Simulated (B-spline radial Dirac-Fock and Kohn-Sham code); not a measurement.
## Energy-loss ionisation edge N5 (4d5/2) of Fm

System: the Fm atom in the configuration 1s2 2s2 2p6 3s2 3p6 3d10 4s2 4p6 4d10 4f14 5s2 5p6 5d10 5f12 6s2 6p6 7s2. Calculated with a radial B-spline solver, using the first Born approximation with generalised oscillator strengths from a Dirac-Hartree-Slater potential (longitudinal and transverse terms; continuum final states only, so no white lines or fine structure). The edge is taken at 993.5 eV (orbital energy of the model).

Edge shape dσ/dE in barn per eV:

```
E − edge (eV)  100 kV, 100 mrad  120 kV, 5 mrad  200 kV, 5 mrad
            1              5.43           0.372           0.490
            3              5.23           0.478           0.630
            6              5.72           0.672           0.887
           10              6.86           0.955            1.26
           15              8.23            1.26            1.67
           20              9.14            1.45            1.92
           30              9.86            1.59            2.12
           40              10.1            1.63            2.17
           50              10.3            1.63            2.19
           65              10.5            1.60            2.16
           80              10.9            1.55            2.09
          100              11.8            1.48            2.02
          125              12.8            1.41            1.93
          150              13.2            1.33            1.83
          200              12.9            1.16            1.63
          250              12.0            1.02            1.45
          300              11.1           0.890            1.28
```

For the first setting the maximum lies 150 eV above the edge, a delayed edge: the centrifugal barrier keeps slow electrons of high angular momentum away from the core. The intensity 300 eV above the edge is 84 % of the maximum.
